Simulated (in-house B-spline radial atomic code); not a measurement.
Ionisation energies along the 65-electron series, configuration [Kr] 4d10 4f14 5s2 5p3, as differences of self-consistent energies. NIST's values go from ground level to ground level; the uncertainty of those that are theory runs from under 0.1 % in few-electron ions to several per cent in heavy many-electron ones. Computed with a B-spline radial code for spherical atoms: non-relativistic Hartree-Fock, average of the configuration, point nuclei.

For ions that NIST doesn't list, the configuration is carried over from the isoelectronic series.

This level leaves out relativity, spin-orbit splitting included, which matters for heavy ions.

| ion | configuration after | ionisation energy (eV) | IE/(q+1)² (eV) | -ε less Coulomb ΔSCF (eV) | tabulated value (eV) | tabulated kind | computed minus tabulated (eV) |
| --- | --- | --- | --- | --- | --- | --- | --- |
| Md36+ | [Kr] 4d10 4f14 5s2 5p2 | 1256.2 | 0.91758 | 0.4174 | 1290 | tabulated theory | -33.8 |
| No37+ | [Kr] 4d10 4f14 5s2 5p2 | 1312.0 | 0.90861 | 0.41799 | 1350 | tabulated theory | -38.0 |
| Lr38+ | [Kr] 4d10 4f14 5s2 5p2 | ? | ? | ? | ? | tabulated theory | ? |
| Rf39+ | [Kr] 4d10 4f14 5s2 5p2 | ? | ? | ? | - | - | - |
| Db40+ | [Kr] 4d10 4f14 5s2 5p2 | 1486.3 | 0.88418 | 0.41987 | - | - | - |
| Sg41+ | [Kr] 4d10 4f14 5s2 5p2 | ? | ? | ? | - | - | - |
| Bh42+ | [Kr] 4d10 4f14 5s2 5p2 | 1608.0 | 0.86968 | 0.42119 | - | - | - |
| Hs43+ | [Kr] 4d10 4f14 5s2 5p2 | 1670.6 | 0.86289 | 0.42187 | - | - | - |
| Mt44+ | [Kr] 4d10 4f14 5s2 5p2 | 1734.2 | 0.85638 | 0.42255 | - | - | - |
| Ds45+ | [Kr] 4d10 4f14 5s2 5p2 | 1798.9 | 0.85014 | 0.42324 | - | - | - |

Problem. Fill in the row of Lr38+.

Solution. ionisation energy (eV): 1369.0; IE/(q+1)² (eV): 0.90008; -ε less Coulomb ΔSCF (eV): 0.4186; tabulated value (eV): 1410; computed minus tabulated (eV): -41.0.

Problem. Fill in the row of Rf39+.

Solution. ionisation energy (eV): 1427.1; IE/(q+1)² (eV): 0.89194; -ε less Coulomb ΔSCF (eV): 0.41923.

Problem. Fill in the row of Sg41+.

Solution. ionisation energy (eV): 1546.6; IE/(q+1)² (eV): 0.87677; -ε less Coulomb ΔSCF (eV): 0.42053.

Cost: 20 timed runs behind this needed 0.06 to 0.11 s of wall time each (median 0.1 s), on one thread (processor not recorded).
